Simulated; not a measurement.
Reaction (cleavage of the Si–B bond): `OC(F)B([SiH3])Cl` + `O=C([SiH3])S` → `O=C([SiH3])S[SiH3]` + `OC(F)BCl`

Calculated with an electronic-structure code (gas phase, PBE0-D4/def2-TZVP geometries, no zero-point term in ΔE). CBS: MP2 limit from def2 TZ/QZ plus the TZ coupled-cluster correction, frozen cores. DFT in def2-TZVPP. B3LYP here is the variant with VWN-RPA as its local correlation; programs differ in this. Each species was taken in one conformer, which may not be the lowest.

| level | ΔE (kJ/mol) |
| --- | --- |
| PBE-D4 | -64.2 |
| ωB97M-V | -76.1 |
| B3LYP | -70.5 |
| MP2/CBS(def2) | -85.3 |

Task: What does CCSD(T)/CBS give? (An estimate is asked.)

Result: The calculation gave: -75.7 kJ/mol. The listed levels differ from it by 11.5, -0.4, 5.2, -9.6 kJ/mol.

Largest T1 diagnostic among the species: 0.017.

From PBE to PBE0 (25 % exact exchange), in def2-TZVPP and without D4, ΔE moves by −5.6 kJ/mol.

CCSD(T)/CBS has its own doubt, a few kJ/mol and more with outer-core shells, so smaller differences from it don't rank the levels.

Wall-clock times of runs on species here (8 to 11 atoms): PBE-D4/def2-TZVPP single point (4 runs), 2.9 to 3.8 s each; CCSD(T)/def2-TZVPP single point (4 runs), 72 s to 6.3 min each. They ran on 2 to 4 threads of Arm Neoverse V1 or Arm Neoverse V2. The hosts were shared with other jobs. The program was a development build.
